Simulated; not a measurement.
Results at the PBE0-D4/def2-TZVP geometry: LUMO energy (ωB97M-V/def2-TZVPP) 1.79 eV; HOMO energy (PBE0/def2-TZVPP) -7.27 eV; LUMO energy (PBE/def2-TZVPP) -0.62 eV.

Each molecule was computed in one conformer, which needn't be the lowest.

(1) Which molecule gave them?
A. `CO[CH2][AlH][SiH3]`
B. `C[CH](Cl)[SnH3]`
C. `[SiH3]CN[SiH2]Cl`
D. `N=C(F)CCl`

Answers

(1) C. The others give `N=C(F)CCl`: 2.16, -8.83, -1.26; `CO[CH2][AlH][SiH3]`: -0.19, -6.66, -2.57; `C[CH](Cl)[SnH3]`: 1.33, -7.52, -0.93.

Wall-clock time of a run on species here: PBE0-D4/def2-TZVP vibrational analysis, 2.4 min. It ran on 2 threads of Arm Neoverse V1. Shared host; development build.
